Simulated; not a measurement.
All values below come from frozen-core CCSD(T)/cc-pVTZ // PBE0-D3(BJ)/def2-TZVP.

Input:
```yaml
crystal:
  periodic: [false, false, false]
  atoms:
    - { symbol: C, position_ang: [1.084221, 0.62305, -0.062715] }
    - { symbol: C, position_ang: [0.648094, -0.759298, 0.037334] }
    - { symbol: N, position_ang: [-0.676929, -0.697084, 0.04771] }
    - { symbol: C, position_ang: [-1.030749, 0.632951, -0.039763] }
    - { symbol: N, position_ang: [0.036973, 1.422696, -0.105984] }
    - { symbol: H, position_ang: [2.107221, 0.974672, -0.098868] }
    - { symbol: H, position_ang: [1.208995, -1.68251, 0.094723] }
    - { symbol: H, position_ang: [-1.314829, -1.481725, 0.108858] }
    - { symbol: H, position_ang: [-2.062077, 0.962037, -0.050599] }
basis:
  gaussian: { orbitals: cc-pVTZ }
correlation:
  method: ccsd_t
total_charge: 1
magnetization:
  spin_polarized: true
  initial_magnetization: 1
```

Output:

```
Functional definition: HF
1204 factors; integrals over basis functions are off by at most 1.0e-3 eV
mean field evaluation 1: about -6107.5708 eV, gradient 3.2e1 eV
mean field evaluation 2: about -6107.5783 eV, gradient 3.2e1 eV
mean field evaluation 4: about -6112.3286 eV, gradient 3.5e0 eV
mean field evaluation 8: about -6112.5081 eV, gradient 3.6e-1 eV
mean field evaluation 16: about -6112.5145 eV, gradient 2.9e-6 eV
mean field evaluation 32: about -6110.4920 eV, gradient 5.3e-3 eV
mean field evaluation 64: about -6110.4920 eV, gradient 7.3e-3 eV
mean field evaluation 96: about -6110.0193 eV, gradient 4.8e-2 eV
mean field evaluation 128: about -6110.4615 eV, gradient 4.2e-1 eV
mean field evaluation 160: about -6110.0024 eV, gradient 2.5e-1 eV
mean field -6112.51450277 eV, -224.6307647657 hartree, gradient 2.9e-6 eV, S^2 0.859385; 2 other end points of the search recorded, 0 dependent functions left out
determinant -6112.51450277 eV, -224.6307647657 hartree, with singles and doubles -6135.61015223 eV, -225.4795142284 hartree
determinant -6110.49199991 eV, -224.5564391564 hartree, with singles and doubles -6133.83406692 eV, -225.4142442973 hartree
determinant -6110.02405148 eV, -224.5392423687 hartree, with singles and doubles -6133.23860615 eV, -225.3923615174 hartree
5 core orbitals not correlated
reference -6112.51450277 eV, -224.6307647657 hartree; 13, 12 occupied and 188, 189 virtual orbitals, 1204 factors
second order -22.09965166 eV of doubles, -0.00000000 eV of singles
cycle   1  -22.81347329 eV  change    -1.8e0 eV  update   2.6e-2
cycle   2  -22.87496511 eV  change   -6.1e-2 eV  update   5.5e-3
cycle   3  -22.86934109 eV  change    5.6e-3 eV  update   2.7e-3
cycle   4  -22.87123306 eV  change   -1.9e-3 eV  update   1.2e-3
cycle   5  -22.87250026 eV  change   -1.3e-3 eV  update   6.1e-4
cycle   6  -22.87297383 eV  change   -4.7e-4 eV  update   2.7e-4
cycle   7  -22.87326350 eV  change   -2.9e-4 eV  update   1.0e-4
cycle   8  -22.87333932 eV  change   -7.6e-5 eV  update   5.5e-5
cycle   9  -22.87331761 eV  change    2.2e-5 eV  update   3.3e-5
cycle  10  -22.87329275 eV  change    2.5e-5 eV  update   1.9e-5
perturbative correction -1.13201215 eV, -0.0416006793 hartree
Total energy: -6136.51980767 eV, -225.5129434495 hartree
```

Cost: roughly 20 core-minutes.
